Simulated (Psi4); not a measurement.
C4H9NO (SMILES CC(=O)N(C)C), singlet, at a GFN2-xTB geometry. Base run: MP2/def2-SV(P) run with Psi4.

The Psi4 input:
```
memory 2 GB

molecule mol {
0 1
C    -1.677322   -0.500748   -0.651255
N    -0.574228   -0.007921    0.141751
C    -0.868691    0.332808    1.512081
C     0.674245   -0.003861   -0.389050
C     1.784552    0.449669    0.534129
O     0.885858   -0.336514   -1.539616
H    -2.449444    0.265463   -0.749323
H    -1.291938   -0.752971   -1.637233
H    -2.112237   -1.392440   -0.193365
H    -0.345137    1.239396    1.814001
H    -0.593463   -0.475785    2.197699
H    -1.938810    0.510784    1.604961
H     2.729609    0.327208    0.012568
H     1.660522    1.499278    0.792834
H     1.796925   -0.140579    1.447102
}

set {
  basis def2-sv(p)
  reference rhf
}

energy('mp2')
print_variables()
```

Each row names what was changed in the base input (with any setting that the change needs).

```json
[
 {"change": "base", "ΔE vs base (kcal/mol)": "0.000", "MP2 correlation (Eh)": "-0.85891", "basis functions": "102", "core-seconds (rough)": "6"},
 {"change": "puream = on", "ΔE vs base (kcal/mol)": "0.000", "MP2 correlation (Eh)": "-0.85891", "basis functions": "102", "core-seconds (rough)": "5"},
 {"change": "method = mp4", "ΔE vs base (kcal/mol)": "…", "MP2 correlation (Eh)": "-0.85931", "basis functions": "102", "core-seconds (rough)": "100"},
 {"change": "method = mp3", "ΔE vs base (kcal/mol)": "-22.52", "MP2 correlation (Eh)": "-0.85891", "basis functions": "102", "core-seconds (rough)": "10"},
 {"change": "method = omp2", "ΔE vs base (kcal/mol)": "…", "MP2 correlation (Eh)": "-0.85891", "basis functions": "102", "core-seconds (rough)": "30"},
 {"change": "method = mp2.5", "ΔE vs base (kcal/mol)": "…", "MP2 correlation (Eh)": "-0.85891", "basis functions": "102", "core-seconds (rough)": "10"},
 {"change": "method = scs-mp2", "ΔE vs base (kcal/mol)": "11.12", "MP2 correlation (Eh)": "-0.85931", "basis functions": "102", "core-seconds (rough)": "20"},
 {"change": "puream = off", "ΔE vs base (kcal/mol)": "-31.32", "MP2 correlation (Eh)": "-0.88633", "basis functions": "108", "core-seconds (rough)": "6"},
 {"change": "cc_type = df", "ΔE vs base (kcal/mol)": "0.000", "MP2 correlation (Eh)": "-0.85891", "basis functions": "102", "core-seconds (rough)": "5"},
 {"change": "method = ccsd", "ΔE vs base (kcal/mol)": "-33.25", "MP2 correlation (Eh)": "-0.85931", "basis functions": "102", "core-seconds (rough)": "200"}
]
```

Question: Some entries are withheld; supply them.

Answer: 
- method = mp4, ΔE vs base (kcal/mol): -51.73
- method = omp2, ΔE vs base (kcal/mol): -8.78
- method = mp2.5, ΔE vs base (kcal/mol): -11.26
